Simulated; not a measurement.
Values are calculated unless marked as measured or tabulated.
Numerical settings for the radium ion Ra+, [Rn] 7s1. Code: a radial shooting solver on a logarithmic mesh with Libxc functionals. Model: Dirac Kohn-Sham, BLYP, spin-unpolarised, spherical densities, finite nucleus; Fermi nuclear charge, rms radius 5.7211 fm. The defaults (mesh step 0.008 in ln r, mesh end at 40 bohr or more with all orbitals vanishing there, Anderson mixing 0.5 over 9 steps, residual threshold near 1e-9 with the energy settled to 1e-9 hartree or 1e-11 of itself, here a cap of 58 iterations) give E = -25039.734 hartree and 7s1/2 at -7.688 eV in 14 iterations. Run on one thread of a shared host, so times are rough (Arm Neoverse V1): 0.19 s of CPU time, 0.19 s wall, 14 iterations on 2398 mesh points. Changes against that run (0 stands for a change within the tolerance of the run):

setting	iterations	converged	E (mhartree)	e(7s1/2) (meV)	CPU (s)
mesh step in ln r 0.05	14	yes	+0.409	+0.0075	0.05
mesh step in ln r 0.03	14	yes	+0.0191	0	0.06
mesh step in ln r 0.02	14	yes	+0.00166	0	0.09
mesh end (bohr) 20	14	yes	0	0	0.18
mesh end (bohr) 2	5	no	diverged	-	0.16
residual threshold 1e-16	58	no	0	0	0.39
residual threshold 0.001	9	yes	0	+0.381	0.15
mixing 1.5	15	yes	0	0	0.2
linear mixing, mixing 1	58	no	+1.05e+06	+5.97e+03	2.2
linear mixing, mixing 0.05	58	no	+1.37	-176	0.67
mixing history 20	19	yes	0	0	0.23
iteration cap 8	8	no	0	+0.381	0.12

No run marked as converged misses the energy by more than 1 mhartree. A mesh that ends early acts as a hard wall.
